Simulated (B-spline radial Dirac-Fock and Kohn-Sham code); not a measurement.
# M3 emission of Pa³⁺

System: the Pa³⁺ ion, [Rn] 5f2, inside a Watson sphere of charge -3 and radius 3 Å (a model of the Madelung potential; inside it an electron's potential energy is raised by 14.4 eV).

The run's input, task.json:

```json
{"items": [{
  "Z": 91,
  "q": 3,
  "cfg": [[1, 0, 2], [2, 0, 2], [2, 1, 6], [3, 0, 2], [3, 1, 6], [3, 2, 10], [4, 0, 2], [4, 1, 6], [4, 2, 10], [4, 3, 14], [5, 0, 2], [5, 1, 6], [5, 2, 10], [5, 3, 2], [6, 0, 2], [6, 1, 6]],
  "A": 231,
  "rrms": 5.6995,
  "watson": [-3, 3.0],
  "do": ["binding", "quiet", "decay"],
  "holes": ["K", "L1", "L2", "L3", "M1", "M2", "M3", "M4", "M5", "N1", "N2", "N3", "N4", "N5", "N6", "N7"]
}]}
```

Launch: `python xray_run.py task.json out`

These are calculated numbers from a radial atomic solver; the model is a relativistic independent-particle model: LDA orbitals of the hole state, radiative multipoles to third order, Auger rates from the Coulomb interaction with a continuum orbital, Dirac-Fock energies.

```
 line  multipole  energy (eV)  width (meV)  share (%)
M3-M4         E1        570.3        0.158      0.121
M3-M5         E1        737.4         3.27       2.51
M3-N1         E1       2788.9         19.8       15.2
M3-N2         E2       2951.5       0.0663     0.0508
M3-N3         E2       3168.6       0.0558     0.0428
M3-N4         E1       3429.0         9.61       7.37
M3-N5         E1       3469.1         72.4       55.5
M3-N6         E2       3813.1        0.170      0.130
M3-N7         E2       3823.1         1.01      0.773
M3-O1         E1       3868.2         5.00       3.83
M3-O4         E1       4080.4         2.04       1.56
M3-O5         E1       4087.8         15.7       12.0
M3-P1         E1       4133.4         1.05      0.805
```

The listed lines hold 100.0 % of the radiative rate. The radiative width is 0.130 eV in the length form and 0.130 eV in the velocity form; the two differ because the transition energies are not eigenvalue differences of the potential that gave the orbitals.
